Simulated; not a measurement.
Values are calculated unless marked as measured or tabulated.
Polarisability of the molybdenum ion Mo6+, [Kr], at imaginary frequency. Level of theory: non-relativistic Kohn-Sham, LDA (Slater exchange, VWN5 correlation), spin-polarised, spherical densities, point nucleus; relativity is left out, which matters for an element this heavy (a radial shooting solver on a logarithmic mesh with Libxc functionals). Response by self-consistent Sternheimer equations with the Hartree and adiabatic LDA kernel.

w (hartree)  alpha1(iw) (bohr^3)  alpha2(iw) (bohr^5)
0.00266                    1.831                2.711
0.0143                     1.830                2.711
0.0360                     1.830                2.711
0.0697                     1.828                2.710
0.118                      1.824                2.706
0.186                      1.814                2.699
0.280                      1.792                2.684
0.413                      1.749                2.653
0.605                      1.666                2.589
0.892                      1.508                2.459
1.35                       1.237                2.202
2.12                      0.8528                1.732
3.59                      0.4558                1.051
6.94                      0.1830               0.4120
17.5                     0.05031              0.08337

Static values: alpha1 = 1.831 bohr^3 (0.2713 angstrom^3; uncoupled 2.936), alpha2 = 2.711 bohr^5, alpha3 = 7.961 bohr^7. C6 = 5.093, C8 = 44.24, triple-dipole C9 = 6.785 atomic units. One-pole (London) frequency 4 C6 / (3 alpha1^2) = 2.026 hartree, against 4.289 for minus the highest occupied eigenvalue. The dipole shielding factor is 0.857, as the force sum rule N/Z = 0.857 demands.

Cost: the run behind this needed 0.79 s of wall time on one thread (processor not recorded).
